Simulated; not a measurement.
Reactions of `N[SiH](O)[Si](N)(F)F`.

Calculated with an electronic-structure code (gas phase, PBE0-D4/def2-TZVP geometries, no zero-point term in ΔE). CBS: MP2 limit from def2 TZ/QZ plus the TZ coupled-cluster correction, frozen cores. This one scheme is used for every species. Functionals use def2-TZVPP. Elements past krypton have def2 core potentials. For Ge, Sb outer-core shells are correlated without core-valence functions, which leaves a few kJ/mol of doubt a bond. Scalar relativity is left out up to krypton. Each species was taken in one conformer, which may not be the lowest.

| reaction | CCSD(T)/CBS(def2) (kJ/mol) |
| --- | --- |
| `N[SiH](O)[Si](N)(F)F` + NH₃ → `N[SiH](F)F` + `N[SiH](N)O` | -92 |
| `N[SiH](O)[Si](N)(F)F` + `C=N` → `C=N[SiH](N)O` + `N[SiH](F)F` | -73 |
| `N[SiH](O)[Si](N)(F)F` + `[NH2][GeH2][OH]` → `[NH2][GeH2][SiH](N)O` + `N[Si](O)(F)F` | ? |
| `N[SiH](O)[Si](N)(F)F` + `N=C1O[SiH2]1` → `N[SiH2][Si](N)(F)F` + `N=C1O[SiH]1O` | -13 |
| `N[SiH](O)[Si](N)(F)F` + `N[SiH2][SiH2][SiH3]` → `N[SiH2][Si](N)(F)F` + `N[SiH](O)[SiH2][SiH3]` | 0 |
| `N[SiH](O)[Si](N)(F)F` + `N[SiH3]` → `N[SiH2][SiH](N)O` + `N[SiH](F)F` | ? |
| `N[SiH](O)[Si](N)(F)F` + `[OH][SbH2]` → `N[Si](O)(F)F` + `N[SiH](O)[SbH2]` | -174 |
| `N[SiH](O)[Si](N)(F)F` + `N[SiH2]O[SiH](N)O` → `N[Si@H](O)[Si@H](N)O` + `N[SiH2]O[Si](N)(F)F` | ? |
| `N[SiH](O)[Si](N)(F)F` + `CCl` → `N[SiH](O)CCl` + `N[SiH](F)F` | -25 |
| `N[SiH](O)[Si](N)(F)F` + `N[SiH](N)F` → `N[Si@H](O)N[Si@@H](N)F` + `N[SiH](F)F` | -108 |

Q: Fill in the missing values. (Estimate.)

A: Computed: `N[SiH](O)[Si](N)(F)F` + `[NH2][GeH2][OH]` → `[NH2][GeH2][SiH](N)O` + `N[Si](O)(F)F`: -110.2 kJ/mol; `N[SiH](O)[Si](N)(F)F` + `N[SiH3]` → `N[SiH2][SiH](N)O` + `N[SiH](F)F`: -4.0 kJ/mol; `N[SiH](O)[Si](N)(F)F` + `N[SiH2]O[SiH](N)O` → `N[Si@H](O)[Si@H](N)O` + `N[SiH2]O[Si](N)(F)F`: +1.2 kJ/mol.

Largest T1 diagnostic: 0.017, for `N=C1O[SiH2]1`.

Wall times of runs on species here (4 to 15 atoms): PBE0-D4/def2-TZVPP single point (25 runs), 0.46 to 6 s each on 2 to 4 threads, plus one NVIDIA H100 GPU for 8 of the runs; PBE0-D4/def2-TZVP vibrational analysis (14 runs), 7.5 s to 2.7 min each on 2 to 4 threads. They ran on various AMD EPYC, Arm Neoverse and Intel Xeon processors (where recorded). Some hosts and some GPUs were shared, so the times are rough. The program was a development build.
